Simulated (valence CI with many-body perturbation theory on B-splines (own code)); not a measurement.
# Valence orbitals of Hs XXXVIII

Computed by relativistic CI+MBPT: three valence electrons over a frozen Dirac-Fock core [Xe] 4f14, radial functions for each j: 9 s, 9 p, 10 d, 8 f, 5 g, 3 h, 1 i, with the one-electron correlation potential Σ1 (screened to all orders), the two-electron term Σ2, the three-electron term Σ3, Breit, model QED; selected single and double excitations, second order for the rest (own B-spline code, finite nucleus).

The last digits are not significant, and no measured levels were compared; by estimate large intervals hold to a few tenths of a per cent, small ones and those within an open d or f shell to about a per cent. Only levels of the ground parity were solved; by the run's estimate the other parity begins above the list, which can be wrong where configurations are misplaced.

These are the spectroscopic orbitals of the CI (the correlating ones are not listed), shaped by the core and the other valence electrons. h is the expectation value of the core's Dirac-Fock operator, without the valence repulsion; Σ1 is computed up to l = 3 at one energy for each symmetry, that of its lowest orbital but kept below the first core excitation, so for empty shells it is not the orbital's own correlation shift; Breit and QED include the response of the core.

| Orbital | h (hartree) | Σ1 (cm⁻¹) | Breit (cm⁻¹) | QED (cm⁻¹) | ⟨r⟩ (bohr) |
| --- | --- | --- | --- | --- | --- |
| 6s1/2 | -39.659 | -16590 | 7804 | 5910 | 0.7839 |
| 7s1/2 | -26.341 | -6695 | 4167 | 3180 | 1.176 |
| 8s1/2 | -18.817 | -3558 | 2454 | 1910 | 1.647 |
| 6p1/2 | -37.766 | -16546 | 11761 | 1034 | 0.8023 |
| 7p1/2 | -25.293 | -6984 | 6437 | 574 | 1.203 |
| 8p1/2 | -18.174 | -3768 | 3776 | 350 | 1.684 |
| 6p3/2 | -34.479 | -11251 | 4890 | 1144 | 0.8834 |
| 7p3/2 | -23.487 | -5235 | 2786 | 657 | 1.298 |
| 8p3/2 | -17.068 | -2955 | 2049 | 408 | 1.795 |
| 5d3/2 | -50.685 | -21685 | 9175 | -962 | 0.5461 |
| 6d3/2 | -31.548 | -10809 | 4280 | -333 | 0.9145 |
| 7d3/2 | -21.815 | -5472 | 2435 | -181 | 1.352 |
| 5d5/2 | -49.444 | -19696 | 5541 | -383 | 0.5620 |
| 6d5/2 | -30.951 | -10696 | 2714 | -85.3 | 0.9335 |
| 7d5/2 | -21.476 | -5448 | 1606 | -42.1 | 1.374 |
| 5f5/2 | -42.121 | -38494 | 2259 | -950 | 0.5827 |
| 6f5/2 | -27.456 | -11611 | 1281 | -397 | 0.9810 |
| 5f7/2 | -41.794 | -32869 | 532 | -698 | 0.5892 |
| 6f7/2 | -27.284 | -11068 | 425 | -281 | 0.9881 |
| 5g7/2 | -34.839 |  | -445 | -517 | 0.6000 |
| 5g9/2 | -34.79 |  | -1203 | -450 | 0.6022 |

Among the shells of the start configuration 5d3, Σ1 is largest in size for 5d3/2, where it is 0.19 % of h.

Lowest root of each symmetry, sizes in configuration state functions:

| J | Parity | Roots | Reference | Variational | Second order | Change by selected CI (cm⁻¹) | Change by second order (cm⁻¹) |
| --- | --- | --- | --- | --- | --- | --- | --- |
| 1/2 | even | 2 | 37 | 3261 | 9778 | -2066 | -2 |
| 3/2 | even | 5 | 67 | 6265 | 15960 | -2368 | -2 |
| 5/2 | even | 5 | 81 | 7606 | 21374 | -1543 | -1 |
| 7/2 | even | 3 | 77 | 7291 | 24242 | -2067 | -3 |
| 9/2 | even | 3 | 66 | 6623 | 23571 | -2128 | -3 |
| 11/2 | even | 1 | 44 | 4577 | 21335 | -2184 | -4 |

The calculation behind this needed 56 s of wall time on one thread of Intel Xeon 6975P-C (Granite Rapids). The host was shared with other jobs.
